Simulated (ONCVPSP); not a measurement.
PBEsol ONCV dataset for No (Z = 102), scalar-relativistic all-electron reference.

nobelium (No), optimised norm-conserving Vanderbilt (ONCV), made with ONCVPSP 4.0.1 (PBEsol, scalar-relativistic). Core [Xe] 4f14 5d10, reference 5f14 6s2 6p6 7s1.5 (charge +0.5). Waves: 6s+7s: rc 2.20 bohr, ncon 4, nbas 8, qcut 4.4 1/bohr, 2 projectors; 6p: rc 2.00 bohr, ncon 4, nbas 8, qcut 7.3 1/bohr, 2 projectors, debl 3.2 Ha; d scattering state at 0.03 Ha: rc 2.35 bohr, ncon 4, nbas 7, qcut 4.2 1/bohr, 2 projectors, debl 4 Ha; 5f: rc 1.25 bohr, ncon 5, nbas 9, qcut 14.9 1/bohr, local. Local part: the f channel. Core correction: Teter function fitted to the true core (icmod 2), fcfact 0.35.

In the d channel the program set the typed energies aside and used 0.050, 4.050 Ha.

All-electron outer shells of the reference configuration (PBEsol, scalar-relativistic, ld1.x):

```json
{"shell": "6s", "level (eV)": "-67.49", "outermost node (bohr)": "0.64", "outermost maximum (bohr)": "1.09"}
{"shell": "6p", "level (eV)": "-29.05", "outermost node (bohr)": "0.73", "outermost maximum (bohr)": "1.35"}
{"shell": "5f", "level (eV)": "-9.17", "outermost node (bohr)": "0.36", "outermost maximum (bohr)": "0.79"}
{"shell": "7s", "level (eV)": "-6.88", "outermost node (bohr)": "1.44", "outermost maximum (bohr)": "3.00"}
```

**Question.** Does the generator finish with these settings?

**Answer.** Yes, a potential is produced and its reference levels are reproduced.

**Question.** Estimate the cutoffs (Ha) at which the residual kinetic energy of the hardest occupied pseudo-wave falls to 1 and 0.1 mHa per electron.

**Answer.** 83 Ha and 93 Ha.

**Question.** Does the potential have ghost states?

**Answer.** Ghosts flagged at negative energy: s at -290.1 eV, p at -119.3 eV; GHOST(+) flagged for d at 77.2 eV. A true bound ghost makes a file unfit for plane-wave use.

**Question.** Which valence shell sets the plane-wave cutoff?

**Answer.** 5f: 83 Ha for 1 mHa per electron, against 17 Ha for 6p.

**Question.** Tests: 5f14 6s2 6p6 7s2; 5f14 6s2 6p6 7s1; 5f14 6s2 6p6 7s0; 5f13 6s2 6p6 7s2. Which has the largest error in its energy relative to the reference configuration, and how large is it?

**Answer.** 5f13 6s2 6p6 7s2, with +70 meV (all-electron minus pseudo) on +9.56 eV.

The ONCVPSP run behind this took 10 s of wall time on one thread (processor not recorded).
